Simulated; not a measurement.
Results of a calculation; reference values are marked as such.
Species: Fm22+. Configuration: [Xe] 4f14 5d10. Level of theory: non-relativistic Kohn-Sham, TPSS, spin-polarised, spherical densities, point nucleus; meta-GGA in the generalised Kohn-Sham scheme; relativity is left out, which matters for an element this heavy (a radial shooting solver on a logarithmic mesh with Libxc functionals).

Normalised radial functions P(r) = r R(r), r in bohr:

```
   r/bohr * 5p, o 5d (the largest magnitude, 1.46, reaches the edge; | marks zero, & curves that meet)
  0.00165                             &
 0.002165                             &
  0.00282                             &
 0.003672                             o*
 0.004781                             o*
 0.006225                             o*
 0.008171                             o *
  0.01064                             o  *
  0.01385                             |o   *
  0.01804                             |o    *
  0.02349                             | o     *
  0.03083                             |   o    *
  0.04015                             |     o*
  0.05228                             |  *     o
  0.06808                          *  |          o
  0.08936                   *         |          o
   0.1164                 *           |      o
   0.1515                         * o |
   0.1973                 o           |        *
   0.2569             o               |                *
   0.3372                      o      |       *
   0.4391                 *           |          o
   0.5717  *                          |                        o
   0.7444    *                        |                        o
   0.9694                *            |               o
    1.272                         *   |    o
    1.657                            *|o
    2.157                             &
```

5p: eigenvalue -725.53 eV, 3 radial nodes at r = 0.0601, 0.165, 0.379 bohr, <r> = 0.652 bohr, 90 % of the charge inside 0.914 bohr. 5d: eigenvalue -610.67 eV, 2 radial nodes at r = 0.143, 0.374 bohr, <r> = 0.686 bohr, 90 % of the charge inside 0.974 bohr.

The run behind this took 0.23 s on one thread (processor not recorded).
